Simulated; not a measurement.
The gradient vanishes at this geometry of [SnH2(OH)]−.

```xyz
5

Sn    -0.0754    -0.6637    -0.5440
O     -0.3637     0.5458     1.1872
H     -0.9558     0.0038     1.7338
H     -0.3363     0.6868    -1.7452
H      1.7309    -0.4113    -0.6317
```
Charge -1, spin multiplicity 1.

Problem. Is this stationary point a minimum or a saddle point for PBE/def2-TZVPD with def2 ECPs, restricted? Give the evidence from the Hessian.

Solution. Minimum. Modes (cm⁻¹): 168, 427, 520, 529, 723, 809, 1477, 1480, 3726. Another start of this set ends 2.68 kJ/mol lower at this level (pyramidal, angles summing to 281°; that end against this one: another conformation, H–O–Sn–H torsions 45° against 134/135°; Cs).
